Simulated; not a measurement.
The numbers below are computed, except where a source is named.
All-electron atom: Fm V in [Rn] 5f9 6d1 (not the ground configuration).

Code: a radial shooting solver on a logarithmic mesh with Libxc functionals. Model: scalar-relativistic Kohn-Sham, LDA (Slater exchange, Perdew-Wang correlation), spin-polarised, spherical densities, finite nucleus; open shells are filled with parallel spins first (spin-orbit coupling, left out, can overturn this in heavy ions); Fermi nuclear charge, rms radius 5.89 fm (estimated from 0.836 A^(1/3) + 0.57 fm).

Energy parts (eV):
total: -943481.48
kinetic: 1152344.05
electron-nucleus: -2423312.67
Hartree: 341961.90
exchange-correlation: -14474.75

Orbitals (lengths in bohr, moments of r in powers of bohr):
orbital,occ.,eigenvalue (eV),<1/r>,<r^4>
1s up,1,-142512.0,143.6,1.242e-07
1s down,1,-142512.0,143.6,1.242e-07
2s up,1,-27585.30,33.92,0.00001627
2s down,1,-27585.23,33.92,0.00001627
2p up,3,-22197.30,26.91,0.00001626
2p down,3,-22197.22,26.91,0.00001626
3s up,1,-7187.290,12.39,0.0005722
3s down,1,-7186.487,12.39,0.0005721
3p up,3,-5719.742,10.45,0.0007316
3p down,3,-5718.898,10.45,0.0007316
3d up,5,-4603.912,9.591,0.0005722
3d down,5,-4603.210,9.592,0.0005721
4s up,1,-1956.279,5.435,0.01109
4s down,1,-1955.676,5.435,0.01109
4p up,3,-1478.385,4.664,0.01615
4p down,3,-1477.820,4.664,0.01614
4d up,5,-1053.674,4.207,0.01982
4d down,5,-1053.050,4.207,0.01978
4f up,7,-624.0107,3.870,0.02009
4f down,7,-623.1577,3.870,0.02003
5s up,1,-493.3124,2.522,0.1789
5s down,1,-490.8411,2.527,0.1779
5p up,3,-339.2654,2.143,0.3026
5p down,3,-336.2773,2.148,0.3011
5d up,5,-193.0417,1.808,0.5669
5d down,5,-189.7188,1.811,0.5660
5f up,7,-58.3317,1.313,2.505
5f down,2,-55.0491,1.307,2.647
6s up,1,-110.8885,1.105,3.731
6s down,1,-107.9800,1.098,3.812
6p up,3,-72.0160,0.8792,8.573
6p down,3,-69.6784,0.8706,8.885
6d up,1,-38.1165,0.6236,32.03
6d down,0,-36.5235,0.6124,34.45

The highest occupied level is 6d up at -38.117 eV. The density falls to 0.001 e/bohr^3 at r = 3.35 bohr. The electron density at the nucleus is 1.362e+07 e/bohr^3 (large components only). Summed over all electrons, <r^2> = 46.72 bohr^2, which gives a Langevin (diamagnetic) susceptibility term of -37 x 10^-6 cm^3/mol.

Time and hardware: the calculation behind this took 0.73 s of wall time on one thread (processor not recorded).
